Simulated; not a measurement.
Reaction (isomerisation): `C=[CH][GeH2][OH]` → `O=C[CH2][GeH3]`

Gas-phase electronic energies from the program, PBE0-D4/def2-TZVP geometries. CCSD(T)/CBS is the MP2 limit (def2-TZVPP, def2-QZVPP) plus CCSD(T) − MP2 in def2-TZVPP, frozen cores. DFT in def2-TZVPP. For Ge outer-core shells are correlated without core-valence functions, which leaves a few kJ/mol of doubt a bond. Scalar relativity is left out up to krypton. One conformer a species, not always the lowest.

CCSD(T)/CBS gives +45.4 kJ/mol.

(1) Another level gave +27.0 kJ/mol. Which?
A. CCSD/def2-TZVPP
B. B2PLYP/def2-TZVPP
C. PBE0/def2-TZVPP
D. PBE-D4/def2-TZVPP

Largest T1 diagnostic among the species: 0.013.

## Answers

(1) C. PBE0 27.0, CCSD/def2-TZVPP 43.1, B2PLYP 37.5, PBE-D4 22.2 kJ/mol.

From PBE to PBE0 (25 % exact exchange), in def2-TZVPP and without D4, ΔE moves by +5.3 kJ/mol.

CCSD(T)/CBS has its own doubt, a few kJ/mol and more with outer-core shells, so smaller differences from it don't rank the levels.

Wall-clock times of runs on species here (10 atoms): PBE-D4/def2-TZVPP single point (2 runs), 1.8 to 1.9 s each; CCSD(T)/def2-TZVPP single point (2 runs), 1.7 to 1.8 min each. They ran on 4 threads of Arm Neoverse V2. The hosts were shared with other jobs. The program was a development build.
